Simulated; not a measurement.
Exchange energies: the exact (Fock) value of the Kohn-Sham orbitals and density-functional approximations, as 100 (|E| - |E exact|)/|E exact|, negative where the magnitude is too small. Species: Fe3+ [Ar] 3d5; Fr [Rn] 7s1; F2+ [He] 2s2 2p3. All-electron calculation, non-relativistic Kohn-Sham, exchange-only PBE, spin-polarised, spherical densities, point nucleus. Program: a radial shooting solver on a logarithmic mesh with Libxc functionals. Every spin shell is full or empty, so the densities are truly spherical. Functionals are evaluated on that one density, not self-consistently.

functional,Fe3+,Fr,F2+
exact (hartree),-53.6085,-394.275,-9.17876
LDA,-6.52,-3.70,-10.25
PBE,-0.44,-0.38,-0.84
revPBE,-0.16,-0.30,-0.05
PW91,-0.01,0.00,-0.46
OPTX,+0.55,+1.94,-0.06
B86b,+0.10,-0.05,-0.10
G96,+0.27,+0.43,-0.09
revTPSS,-0.64,-0.94,-0.16
r2SCAN,+0.02,-0.23,-0.10
MS2,-0.19,-0.71,+0.28

Time and hardware: 3 timed runs behind this needed 0.06 to 0.23 s of wall time each, on one thread (processor not recorded).
